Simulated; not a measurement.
Reactions of Cl2H2NOV, SMILES `[NH2][V](=[O])([Cl])[Cl]`.

Isolated molecules relaxed with PBE0-D4/def2-TZVP; ΔE leaves out vibrations. CCSD(T)/CBS adds triple-zeta CCSD(T) − MP2 to the extrapolated MP2 energy (def2 sets, frozen cores). This one scheme is used for every species. DFT in def2-TZVPP. B3LYP here is the variant with VWN-RPA as its local correlation; programs differ in this. def2 core potentials past Kr. For In, V outer-core shells are correlated without core-valence functions, which leaves a few kJ/mol of doubt a bond. Scalar relativity is left out up to krypton. Each species was taken in one conformer, which may not be the lowest.

```csv
reaction,CCSD(T)/CBS(def2) (eV)
`[NH2][V](=[O])([Cl])[Cl]` + H–F → `[NH2][V](=[O])([F])[Cl]` + HCl,0.08
`[NH2][V](=[O])([Cl])[Cl]` + H₂O → `[O]=[V]([OH])([Cl])[Cl]` + NH₃,-0.16
`[NH2][V](=[O])([Cl])[Cl]` + CH₄ → `[CH3][V](=[O])([Cl])[Cl]` + NH₃,1.02
`[NH2][V](=[O])([Cl])[Cl]` + HCl → `[O]=[V]([Cl])([Cl])[Cl]` + NH₃,-0.29
`[NH2][V](=[O])([Cl])[Cl]` + `C[CH2][In]([Cl])[Cl]` → `[O]=[V]([Cl])([Cl])[Cl]` + `C[CH2][In]([NH2])[Cl]`,?
`[NH2][V](=[O])([Cl])[Cl]` + H₂O → `[NH2][V](=[O])([OH])[Cl]` + HCl,?
```

(1) Fill in the missing values. (An estimate is asked.)

Largest T1 diagnostic: 0.033, for `[NH2][V](=[O])([OH])[Cl]`, so its coupled-cluster energy is less sure.

Answers

(1) The program gave: `[NH2][V](=[O])([Cl])[Cl]` + `C[CH2][In]([Cl])[Cl]` → `[O]=[V]([Cl])([Cl])[Cl]` + `C[CH2][In]([NH2])[Cl]`: +0.81 eV; `[NH2][V](=[O])([Cl])[Cl]` + H₂O → `[NH2][V](=[O])([OH])[Cl]` + HCl: +0.42 eV.

Wall times of runs on species here (2 to 12 atoms): PBE0-D4/def2-TZVPP single point (13 runs), 0.15 to 23 s each on 2 to 4 threads, plus one NVIDIA H100 GPU for one of the runs; PBE0-D4/def2-TZVP vibrational analysis (12 runs), 0.8 s to 4.2 min each on 2 to 4 threads, plus one NVIDIA H100 GPU for one of the runs. They ran on various AMD EPYC, Arm Neoverse and Intel Xeon processors (where recorded). Some hosts and some GPUs were shared, so the times are rough. The program was a development build.
